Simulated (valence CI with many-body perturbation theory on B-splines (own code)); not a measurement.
**Energy levels of Ds LXXX**

Computed by configuration interaction combined with many-body perturbation theory (CI+MBPT): three valence electrons over a frozen Dirac-Fock core [Ar] 3d10, radial functions for each j: 11 s, 11 p, 10 d, 8 f, 5 g, 2 h, with the one-electron correlation potential Σ1 (screened to all orders), the two-electron term Σ2, the three-electron term Σ3, Breit, model QED; selected single and double excitations, second order for the rest, scaled by the run's own slope (own B-spline code, finite nucleus).

No measured spectrum was set against this ion. As an estimate, large intervals hold to a few tenths of a per cent, small ones and those within an open d or f shell to about a per cent.

Levels 91 to 135 of 174, with energies above the lowest level, (4s^2 4p1/2) J=1/2. "Leading %" is the weight of the configuration and term that name the level; weights of strongly mixed levels are sums over their largest components and can fall short. In the jj column 3d3/2^4 stands for four electrons in 3d with j = 3/2. Lifetimes count E1, E2, E3, M1 and M2 decay at the calculated energies, and are blank where another channel may lead or the interval is too uncertain; long ones can be off by a factor of two.

```
No.  Configuration  Term     J  E (Ry)  Leading %                 Leading jj      g  Lifetime
 91       4s 4p 4f    2F   7/2  200.08         31      4s 4p3/2 4f7/2 (88 %)  1.195    206 fs
 92         4p 4d2   2P°   1/2  200.29         50       4p1/2 4d3/2^2 (99 %)  0.643   40.4 fs
 93       4s 4p 4f    2F   5/2  200.63         41      4s 4p3/2 4f7/2 (93 %)  1.074    360 fs
 94         4p 4d2   2D°   3/2  200.71         43       4p1/2 4d3/2^2 (99 %)  0.798   20.0 fs
 95       4s 4p 4f    2D   3/2  201.37         79      4s 4p3/2 4f7/2 (94 %)  0.845    562 fs
 96       4s 4p 4f    2F   7/2  201.99         60      4s 4p3/2 4f7/2 (94 %)  1.098   37.5 fs
 97       4s 4p 4f    2G   9/2  202.04         77      4s 4p3/2 4f7/2 (98 %)  1.123   38.1 fs
 98       4s 4p 4f    2D   5/2  202.45         72      4s 4p3/2 4f7/2 (98 %)  1.166   35.1 fs
 99         4s 4d2    4F   9/2  207.72         71          4s 4d5/2^2 (96 %)  1.258    208 fs
100         4s 4d2    2D   5/2  208.37         50          4s 4d5/2^2 (98 %)  1.325    207 fs
101         4s2 5s    2S   1/2  209.15         99             4s^2 5s (99 %)  1.990   9.67 fs
102         4s 4d2    2P   3/2  209.25         44          4s 4d5/2^2 (97 %)  1.059    194 fs
103         4s 4d2    2F   7/2  209.25         62          4s 4d5/2^2 (95 %)  1.092    171 fs
104         4s 4d2    2S   1/2  209.84         62          4s 4d5/2^2 (98 %)  1.908    206 fs
105         4p 4d2   4G°   7/2  209.86         43   4p1/2 4d3/2 4d5/2 (85 %)  1.001    250 fs
106         4p 4d2   2H°   9/2  210.00         41   4p1/2 4d3/2 4d5/2 (70 %)  0.986    285 fs
107         4p 4d2   2D°   5/2  210.10         21   4p1/2 4d3/2 4d5/2 (88 %)  1.028    221 fs
108         4p 4d2   4D°   3/2  210.50         38   4p1/2 4d3/2 4d5/2 (94 %)  1.123    323 fs
109         4p 4d2   4P°   1/2  210.75         50  4p1/2 4d3/2 4d5/2 (100 %)  1.770    433 fs
110         4p2 4f   2G°   7/2  211.66         36   4p1/2 4p3/2 4f5/2 (63 %)  1.025   47.8 fs
111         4p2 4f   4G°   7/2  211.75         36   4p1/2 4p3/2 4f5/2 (69 %)  0.974   48.9 fs
112         4p2 4f   2F°   5/2  211.87         30   4p1/2 4p3/2 4f5/2 (52 %)  1.024   44.5 fs
113         4p2 4f   4G°   5/2  211.93         40   4p1/2 4p3/2 4f5/2 (86 %)  0.918   49.1 fs
114         4p2 4f   4F°   3/2  212.11         69   4p1/2 4p3/2 4f5/2 (95 %)  0.576   44.0 fs
115         4p2 4f   2D°   3/2  212.73         32   4p1/2 4p3/2 4f5/2 (57 %)  1.041   46.0 fs
116         4p2 4f   2H°   9/2  212.94         37   4p1/2 4p3/2 4f5/2 (66 %)  1.008   87.6 fs
117         4p2 4f   2F°   5/2  213.07         25   4p1/2 4d3/2 4d5/2 (49 %)  1.071   38.5 fs
118         4p2 4f   2D°   3/2  213.21         18   4p1/2 4d3/2 4d5/2 (58 %)  1.201   36.9 fs
119         4p2 4f   2P°   1/2  213.23         63   4p1/2 4p3/2 4f5/2 (96 %)  0.433   66.1 fs
120         4p 4d2   2F°   7/2  214.00         17   4p1/2 4p3/2 4f5/2 (45 %)  1.120   38.5 fs
121         4p2 4f   4F°   9/2  215.70         51   4p1/2 4p3/2 4f7/2 (99 %)  1.233   50.8 fs
122         4p2 4f   2D°   5/2  215.88         54   4p1/2 4p3/2 4f7/2 (97 %)  1.206   57.7 fs
123         4p2 4f   4D°   7/2  215.97         41   4p1/2 4p3/2 4f7/2 (86 %)  1.173   49.4 fs
124         4p2 4f   2H°  11/2  216.02         63   4p1/2 4p3/2 4f7/2 (96 %)  1.138   76.2 fs
125         4p2 4f   2F°   7/2  216.03         63   4p1/2 4p3/2 4f7/2 (95 %)  1.090   68.8 fs
126         4p2 4f   2G°   9/2  216.17         66   4p1/2 4p3/2 4f7/2 (90 %)  1.099   75.8 fs
127         4s2 5p   2P°   1/2  216.82         99          4s^2 5p1/2 (99 %)  0.660   23.2 fs
128         4p2 4f   2P°   3/2  216.92         52   4p1/2 4p3/2 4f7/2 (94 %)  1.118   73.6 fs
129         4p2 4f   2F°   5/2  217.01         51   4p1/2 4p3/2 4f7/2 (95 %)  0.968   53.4 fs
130       4s 4d 4f   4H°   7/2  217.02         85      4s 4d3/2 4f5/2 (99 %)  0.692   41.1 fs
131       4s 4d 4f   4F°   3/2  217.84         59      4s 4d3/2 4f5/2 (96 %)  0.592   33.5 fs
132       4s 4d 4f   4H°   9/2  217.91         43      4s 4d3/2 4f5/2 (94 %)  0.965   32.1 fs
133       4s 4d 4f   4F°   5/2  218.07         32      4s 4d3/2 4f5/2 (96 %)  0.993   35.5 fs
134       4s 4d 4f   4G°   5/2  218.81         60      4s 4d3/2 4f5/2 (96 %)  0.726   30.9 fs
135       4s 4d 4f   4G°   7/2  219.16         39      4s 4d3/2 4f5/2 (94 %)  0.998   31.2 fs
```

Where two levels of one J and parity lie close, their mixing, g and order are uncertain.

Run time: the calculation behind this took 1.8 min of wall time on one thread of Arm Neoverse V1. The host was shared with other jobs, which can slow a run.
